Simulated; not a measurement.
Input (RPA@PBE/def2-TZVPP):

Input:
```yaml
crystal:
  periodic: [false, false, false]
  atoms:
    - {symbol: Cs, position_ang: [-0.00000000, -0.00000000, -2.00479487]}
    - {symbol: I, position_ang: [0.00000000, 0.00000000, 2.08044750]}
basis:
  gaussian:
    orbitals: def2-TZVPP
hamiltonian:
  xc: pbe
total_charge: 1
magnetization: {spin_polarized: true, initial_magnetization: 1}
correlation: {method: rpa, electrons: outside_noble_gas}
```

Output:

```
Functional definition: PBE
integrals: 0.05 GiB planned
702 factors; integrals over basis functions are off by at most 3.3e-4 eV
mean field: 0.24 GiB planned
mean field evaluation 1: about -8642.1919 eV, gradient 1.9e1 eV
mean field evaluation 2: about -8642.1905 eV, gradient 1.9e1 eV
mean field evaluation 4: about -8644.2895 eV, gradient 3.1e0 eV
mean field evaluation 8: about -8644.3341 eV, gradient 1.5e0 eV
mean field evaluation 16: about -8644.3433 eV, gradient 4.2e-4 eV
mean field evaluation 32: about -8643.8629 eV, gradient 6.5e0 eV
mean field evaluation 64: about -8644.3248 eV, gradient 1.6e0 eV
mean field evaluation 96: about -8644.3400 eV, gradient 2.6e-1 eV
mean field -8644.34329389 eV, -317.6737567039 hartree, gradient 3.2e-6 eV, S^2 0.752365; 11 other end points of the search recorded, 0 dependent functions left out
13 core orbitals not correlated, not the lowest: weight in the atoms' cores, before any rotation towards them, 0.996 or more for the frozen orbitals, at most 0.003 for the correlated occupied ones
reference -8609.11079142 eV, -316.3789861197 hartree; 4, 3 occupied and 69, 70 virtual orbitals, 702 factors
Total energy: -8615.02250224 eV, -316.5962374854 hartree
```
